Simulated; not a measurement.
Relaxation path of C3H9OSi (intended: SMILES CO[Si](C)C) (all coordinates scaled by 1.25). Calculation: PBE0/def2-TZVP, unrestricted.

```xyz
14

C      2.4891    -0.7835     0.3111
O      1.6330     0.0159    -0.9946
Si    -0.3381     0.5324    -1.1171
C     -0.9108     2.1995     0.4926
C     -1.7729    -1.3559    -0.8341
H      2.0505    -2.0701     0.4545
H      2.3119    -0.1200     1.4943
H      3.8159    -0.7920    -0.0041
H     -2.1153     2.7635     0.2259
H     -0.9809     1.6565     1.7413
H      0.0139     3.1955     0.5289
H     -1.8360    -1.7144     0.4800
H     -1.3239    -2.4318    -1.5329
H     -3.0364    -1.0956    -1.2457
```
Charge 0, spin multiplicity 2.

Energy above the end point at the optimiser's evaluations (trial steps that it rejected included):

```
evaluation  kcal/mol
----------  --------
1             275.18
4              23.32
7               2.68
10              2.18
13              2.16
16              2.16
19              2.15
22              2.16
25              2.15
28              2.05
32              1.75
35              0.80
38              0.33
41              0.24
44              0.16
47              0.07
50              0.01
53              0.00
56              0.00
59              0.00
```

Distances along the way (Å):

| evaluation | Si3–C4 | Si3–C5 | O2–Si3 |
|---|---|---|---|
| 1 | 2.39 | 2.39 | 2.04 |
| 12 | 1.88 | 1.88 | 1.65 |
| 24 | 1.88 | 1.88 | 1.65 |
| 35 | 1.87 | 1.88 | 1.64 |
| 47 | 1.87 | 1.88 | 1.65 |
| 59 | 1.87 | 1.88 | 1.66 |

Outcome: the intended bonds are there; minimum (C1). On the way the run lingered on a plateau 2.19 kcal/mol above its end. <S²> = 0.75.
